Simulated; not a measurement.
The mean radii <r> (bohr) of the occupied orbitals of an atom or ion are listed with their occupations. All-electron calculation, Dirac Kohn-Sham, BLYP, spin-unpolarised, spherical densities, finite nucleus; Fermi nuclear charge, rms radius of each element as measured or else 0.836 A^(1/3) + 0.57 fm. Program: a radial shooting solver on a logarithmic mesh with Libxc functionals.

| orbital | occ. | <r> |
|---|---|---|
| 1s1/2 | 2 | 0.01457 |
| 2s1/2 | 2 | 0.06010 |
| 2p1/2 | 2 | 0.04890 |
| 2p3/2 | 4 | 0.05840 |
| 3s1/2 | 2 | 0.1498 |
| 3p1/2 | 2 | 0.1402 |
| 3p3/2 | 4 | 0.1551 |
| 3d3/2 | 3 | 0.1326 |

Name the element and its charge. Open shells, if any, fill j = l - 1/2 first.

Answer. Z = 88, radium, charge +67: Ra67+ in [Ar] 3d3. The 1s radius gives Z: for a bare nucleus <r> = (2 gamma + 1)/(2Z) with gamma = sqrt(1 - (Z/c)^2), 0.01439 bohr for Z = 88, and screening makes it slightly larger (0.01457 here). The occupations add up to 21, and the charge is Z minus that.

The run behind this needed 0.05 s of wall time on one thread (processor not recorded).
